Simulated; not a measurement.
Species: Pr3+. Configuration: [Xe] 4f2 (the NIST ground configuration). Method: scalar-relativistic Kohn-Sham, exchange-only LDA, spin-polarised, spherical densities, finite nucleus; open shells are filled with parallel spins first (spin-orbit coupling, left out, can overturn this in heavy ions); Fermi nuclear charge, rms radius 4.8919 fm; computed with a radial shooting solver on a logarithmic mesh with Libxc functionals.

Local quantities along the radius. ELF = 1/(1 + alpha^2) is the electron localisation function; alpha = (tau - tau_W)/tau_unif compares the Pauli kinetic energy density with that of the uniform gas (summed over spins); 4 pi r^2 rho is in e/bohr. tau is taken from the large components.

r (bohr)     ELF    alpha  4 pi r^2 rho
0.0009759  0.999  0.02394         2.838
0.001291   0.999  0.02427         4.533
0.001708   0.999  0.02526         7.154
0.002261   0.999  0.02716         11.11
0.002967   0.999  0.03026         16.69
0.003926   0.999  0.03548         24.70
0.005195   0.998  0.04416         35.25
0.006873   0.997  0.05927         47.95
0.009021   0.993  0.08628         60.91
0.01194    0.980   0.1422         72.11
0.01579    0.934   0.2664         77.61
0.0209     0.765   0.5537         75.67
0.02765    0.454    1.097         69.87
0.03629    0.324    1.444         69.51
0.04802    0.479    1.044         81.65
0.06354    0.708   0.6419         98.67
0.08407    0.719   0.6250         100.0
0.1103     0.464    1.074         83.42
0.146      0.352    1.358         75.89
0.1932     0.641   0.7485         87.36
0.2556     0.746   0.5835         78.30
0.3355     0.377    1.286         44.99
0.4439     0.285    1.583         33.09
0.5873     0.730   0.6077         38.49
0.7771     0.638   0.7535         27.28
1.02       0.301    1.526         13.72
1.35       0.490    1.020         9.100
1.786      0.758   0.5649         5.792
2.363      0.609   0.8008         2.049
3.101      0.160    2.289        0.3572
4.104      0.005    13.92       0.02364
5.43       0.000    214.3     0.0005070

On this mesh the ELF has minima near r = 0.036, 0.13, 0.39, 1.0 bohr, which separate the shells, and maxima near 0.073 (0.75), 0.26 (0.75), 0.67 (0.74), 1.8 (0.76).

Timing: the calculation behind this took 0.29 s (wall time) on one thread of Arm Neoverse N1. The host was shared with other jobs, which can slow a run.
